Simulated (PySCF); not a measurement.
**C₆ coefficients of unlike pairs at UHF**

Calculated with PySCF 2.14 from the dipole response of each species, C₆(A,B) = (3/π) ∫ α_A(iu) α_B(iu) du, in atomic units, from isotropic polarisabilities. For ions this is the dispersion term alone; charge-induced terms of lower order in 1/R come first.

| species | configuration | basis | relativity | α (bohr³) | C₆ (like pair) |
| --- | --- | --- | --- | --- | --- |
| Rn | [Rn] (1S) | aug-cc-pVDZ-PP with ECP60MDF (5s4p3d) | core potential | 30.99 | 364.9 |
| Sr+ | [Kr] 5s1 (2S) | dyall-av2z (22s16p11d) | none | 131.2 | 1279 |
| O(3+) | [He] 2s2 2p1 (2P) | def2-TZVPPD (6s4p3d1f) | none | 1.417 | 1.324 |
| Cd | [Kr] 4d10 5s2 (1S) | aug-cc-pVTZ-PP with one added diffuse shell each of s, p, d, f, g type with ECP28MDF (7s7p6d4f3g) | core potential | 63.86 | 615.7 |

Task: Estimate C₆ for Cd with Sr+.

Result: The integral gives 842.9. The combination rule 2 C_A C_B / (C_A α_B/α_A + C_B α_A/α_B) gives 834.6 and the geometric mean 887.5.

No spin-orbit coupling is included.

The other pairs:

```tsv
pair	C₆
Sr+, Rn	540.8
Cd, Rn	441.2
O(3+), Rn	20.99
Cd, O(3+)	23.83
O(3+), Sr+	27.73
```
